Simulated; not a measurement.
Compare A (`C[Si@H]1C[C@H]1Cl`) with its isomer B (`CC(C)[Si]Cl`).

Calculated with an electronic-structure code (gas phase, PBE0-D4/def2-TZVP geometries, no zero-point term in ΔE). CCSD(T)/CBS adds triple-zeta CCSD(T) − MP2 to the extrapolated MP2 energy (def2 sets, frozen cores). DFT in def2-TZVPP. B3LYP here is the variant with VWN-RPA as its local correlation; programs differ in this. One conformer a species, not always the lowest.

**Question.** Which is lower in electronic energy at CCSD(T)/CBS, and by how much? (Estimate.)

**Answer.** The calculation gave: B, by 100.7 kJ/mol.

**Question.** Give E(B) − E(A) in kJ/mol with B2PLYP, PBE0-D4, MP2/def2-TZVPP, PBE-D4, ωB97M-V, r2SCAN-D4, B3LYP. (An estimate is asked.)

**Answer.** The program gave: B2PLYP -99.5, PBE0-D4 -90.0, MP2/def2-TZVPP -93.6, PBE-D4 -91.2, ωB97M-V -102.5, r2SCAN-D4 -81.6, B3LYP -100.9. None reverses the order clearly.

Largest T1 diagnostic: 0.011.

In def2-TZVPP, CCSD(T) changes the Hartree–Fock value by +7.8 kJ/mol (the triples alone add +2.5 kJ/mol) and MP2 changes it by +17.8 kJ/mol. The D4 term adds −4.6 kJ/mol with B3LYP and −2.4 kJ/mol with PBE0; it sums over pairs of atoms, weighted by their polarisabilities, and B3LYP, whose exchange is more repulsive, gets the larger term.

Wall-clock times of runs on species here (12 atoms): PBE-D4/def2-TZVPP single point (2 runs), 3.5 to 3.6 s each; r2SCAN-D4/def2-TZVPP single point (2 runs), 6 to 6.5 s each; PBE0-D4/def2-TZVP relaxation (2 runs), 52 to 81 s each; CCSD(T)/def2-TZVPP single point (2 runs), 3.3 to 3.6 min each. They ran on 4 threads of Arm Neoverse V1. The hosts were shared, and the program was a development build.
